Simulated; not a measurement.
Results of a calculation; reference values are marked as such.
The dubnium ion Db3+, configuration [Rn] 5f14 6d2. Level of theory: scalar-relativistic Kohn-Sham, exchange-only LDA, spin-polarised, spherical densities, finite nucleus; open shells are filled with parallel spins first (spin-orbit coupling, left out, can overturn this in heavy ions); Fermi nuclear charge, rms radius 5.96 fm (estimated from 0.836 A^(1/3) + 0.57 fm) (a radial shooting solver on a logarithmic mesh with Libxc functionals).

Normalised radial functions P(r) = r R(r), r in bohr:

```
   r/bohr * 6p up, o 6d up, + 6d down (the largest magnitude, 0.952, reaches the edge; | marks zero, & curves that meet)
 0.001874                             &
 0.002957                             &*
 0.004666                             &*
 0.007361                             & *
  0.01161                             &   *
  0.01832                             |&   *
  0.02891                             | &  *
  0.04562                             |*  &
   0.0714                       *     |    &
   0.1126                       *     | &
   0.1777                        &    |      *
   0.2804                         &   |     *
   0.4424               *             |       &
    0.698                             *     &
    1.101                &            |                          *
    1.738       &                     |                    *
    2.741              &              |    *
    4.325                         &   *
    6.824                             &
```

6p up: eigenvalue -63.012 eV, 4 radial nodes at r = 0.0497, 0.141, 0.318, 0.695 bohr, <r> = 1.41 bohr, 90 % of the charge inside 2.02 bohr. 6d up: eigenvalue -27.177 eV, 3 radial nodes at r = 0.129, 0.335, 0.818 bohr, <r> = 2.08 bohr, 90 % of the charge inside 3.10 bohr. 6d down (empty): eigenvalue -25.179 eV, 3 radial nodes at r = 0.129, 0.335, 0.816 bohr, <r> = 2.06 bohr, 90 % of the charge inside 3.07 bohr.

Timing: the run behind this took 0.39 s of wall time on one thread (processor not recorded).
